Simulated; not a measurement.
Reactions of C2H5BClFO, SMILES `CCOB(F)Cl`.

Program: an electronic-structure code. Geometries: PBE0-D4/def2-TZVP. ΔE: electronic, gas phase. CBS: MP2 limit from def2 TZ/QZ plus the TZ coupled-cluster correction, frozen cores. This one scheme is used for every species. Elements past krypton have def2 core potentials. For Ge, Hf, Mg outer-core shells are correlated without core-valence functions, which leaves a few kJ/mol of doubt a bond. Scalar relativity is left out up to krypton. Each species was taken in one conformer, which may not be the lowest.

| reaction | MP2/CBS(def2) (kJ/mol) | CCSD/CBS(def2) (kJ/mol) | CCSD(T)/CBS(def2) (kJ/mol) |
| --- | --- | --- | --- |
| `CCOB(F)Cl` + `CO[SiH](C)F` → `COB(F)Cl` + `CCO[SiH](C)F` | 5 | 4 | 4 |
| `CCOB(F)Cl` + `[NH2][Mg][OH]` → `C[O][Mg][NH2]` + `COB(F)Cl` | 80 | 73 | 74 |
| `CCOB(F)Cl` + `C[S][Hf]([OH])([F])[Cl]` → `C[O][Hf]([F])([Cl])[S]C` + `COB(F)Cl` | 62 | 59 | 59 |
| `CCOB(F)Cl` + `CS[SiH3]` → `CCOBCl` + `FCS[SiH3]` | 229 | 223 | 221 |
| `CCOB(F)Cl` + `[SH][GeH3]` → `FB(S)Cl` + `CC[O][GeH3]` | 93 | 98 | 95 |
| `CCOB(F)Cl` + NH₃ → `NB(F)Cl` + `CCO` | 23 | 21 | 23 |

Largest T1 diagnostic: 0.015, for `C[S][Hf]([OH])([F])[Cl]`.

Wall times of runs on species here: PBE0-D4/def2-TZVP vibrational analysis (14 runs), 7.5 s to 2.9 min each. They ran on 2 to 4 threads of various AMD EPYC, Arm Neoverse and Intel Xeon processors (where recorded). Some shared hosts; development build.
